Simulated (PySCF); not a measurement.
# A series of related compounds

GIAO PBE0/pcSseg-1 with x2c-TZVPall-2c (s decontracted) on the heavy atoms, X2C, PBE0-D3(BJ)/def2-SVP geometries, gas phase, PySCF. M is the heaviest atom of each compound, L the lightest kind of atom bonded to it; the spin change is spin–orbit less spin-free X2C; one conformer each, equivalent atoms averaged; a dash stands where the basis or a missing run makes a value unusable.

Known, with spin–orbit coupling:
```
     compound   M  σ(M), ppm  δ(M), ppm (reference)  L  σ(L), ppm  spin change at L, ppm  size of Vzz(M), au
Zr(C5H4CN)Cl3  Zr       1740         730 (ZrCp2Cl2)  C       81.3                   -0.1                0.60
```

Task: Fill in the table for: Zr(C5H4SH)Cl3; Zr(eta5-pyrrolyl)Cl3.

Result: 
| compound | M | σ(M), ppm | δ(M), ppm (reference) | L | σ(L), ppm | spin change at L, ppm | size of Vzz(M), au |
| --- | --- | --- | --- | --- | --- | --- | --- |
| Zr(C5H4SH)Cl3 | Zr | 1740 | 730 (ZrCp2Cl2) | C | 56.8 | +2.3 | 0.43 |
| Zr(eta5-pyrrolyl)Cl3 | Zr | 1745 | 725 (ZrCp2Cl2) | C | 45.5 | +0.2 | 0.41 |

Timing: 6 timed runs behind this (inputs of 13 to 15 atoms) took 2.7 to 12 min of wall time each (median 6.5 min), on one thread of Arm Neoverse V1 or Intel Xeon Platinum 8375C. The hosts were shared, so the times are rough.
